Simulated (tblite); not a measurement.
Species: C7H6NS (doublet state).
InChI=1S/C7H6NS/c1-3-4-7-8-6(2)5-9-7/h5H,1H2,2H3

Method: GFN2-xTB as coded in tblite; computed harmonic values from a numerical Hessian at the method's own geometry, unscaled. Against measured fundamentals such values can be off by several per cent, at times by over 20. Open shells enter through the occupations alone, without spin polarisation, and single modes of such species can be off by tens of per cent.

Harmonic wavenumbers (cm⁻¹): 32.8, 74.2, 84.6, 214.3, 256.6, 257.3, 294.1, 321.6, 397.7, 400.3, 454.5, 501.2, 554.4, 592.0, 615.9, 708.8, 746.1, 879.8, 946.1, 955.1, 1005.4, 1015.0, 1023.0, 1109.8, 1295.3, 1352.0, 1383.5, 1397.2, 1456.8, 1458.4, 1488.0, 1601.1, 2114.0, 3018.6, 3031.0, 3052.7, 3095.1, 3116.2, 3164.3.

A = 3318, B = 788.1, C = 639.3 MHz; mass 136.022 u (most abundant isotopes); point group Cs, symmetry number 1; spin multiplicity 2.

Problem. What is the zero-point energy?

Solution. ½Σν̃ = 22732 cm⁻¹ = 65.00 kcal/mol.

Problem. Entropy at 400 K, 1 bar (ideal gas, RRHO, classical rotation)?

Solution. Translation 42.12, rotation 30.52, vibration 37.22, spin (R ln 2) 1.38: S = 111.2 cal/(mol K).

Problem. And Cp and H(400 K) − H(0)?

Solution. Cp = 43.96 cal/(mol K), of which vibrations give 36.01 (their classical limit is 39 R = 77.5); H(400 K) − H(0) = 10.79 kcal/mol without the zero-point energy, 7.61 from vibrations.

Problem. Blend soft modes into free rotors: weight 1/[1 + (100 cm⁻¹/ν̃)⁴] for the oscillator and the rest for a rotor with moment μB/(μ + B), μ = h/(8π²ν), B = 10⁻⁴⁴ kg m². What vibrational entropy results?

Solution. 33.67 cal/(mol K) in place of 37.22, which changes −T·S at 400 K by +1.42 kcal/mol.

Problem. Which modes carry the vibrational entropy at 400 K?

Solution. 32.8 cm⁻¹: 6.24; 74.2 cm⁻¹: 4.62; 84.6 cm⁻¹: 4.36; 214.3 cm⁻¹: 2.55; 256.6 cm⁻¹: 2.22; 257.3 cm⁻¹: 2.21 cal/(mol K); the other 33 give 15.03 together.

Hindered rotation and anharmonicity are outside this model.

The GFN2-xTB harmonic vibrations run behind this (15 atoms in its input) took 0.93 s (wall time) on one thread of Intel Xeon Platinum 8259CL, with a peak memory of 0.18 GiB. The host was shared, so the time is rough.
